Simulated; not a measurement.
Species: the astatine ion At+. Configuration: [Kr] 4d10 4f14 5s2 5p5 5d10 6s2 6p5 (not the ground configuration). Method: scalar-relativistic Kohn-Sham, PBEsol, spin-polarised, spherical densities, finite nucleus; open shells are filled with parallel spins first (spin-orbit coupling, left out, can overturn this in heavy ions); Fermi nuclear charge, rms radius 5.5391 fm; computed with a radial shooting solver on a logarithmic mesh with Libxc functionals.

Unscreened Slater integrals over Kohn-Sham orbitals (hartree). They are taken over the spin-up orbitals.

integral,value
"F0(6p,6p)",0.38164
"F2(6p,6p)",0.20756
"F0(6p,6s)",0.42133
"G1(6p,6s)",0.26031
"F0(6p,5d)",0.46989
"F2(6p,5d)",0.14944
"G1(6p,5d)",0.050015
"G3(6p,5d)",0.044921
"F0(6s,6s)",0.48272
"F0(6s,5d)",0.57132
"G2(6s,5d)",0.10752
"F0(5d,5d)",0.82246
"F2(5d,5d)",0.43440
"F4(5d,5d)",0.29320

Derived for the open shells (J is the average intra-shell exchange parameter used in DFT+U). 6p: J = F2/5 = 0.04151 hartree.

The run behind this needed 0.37 s on one thread (processor not recorded).
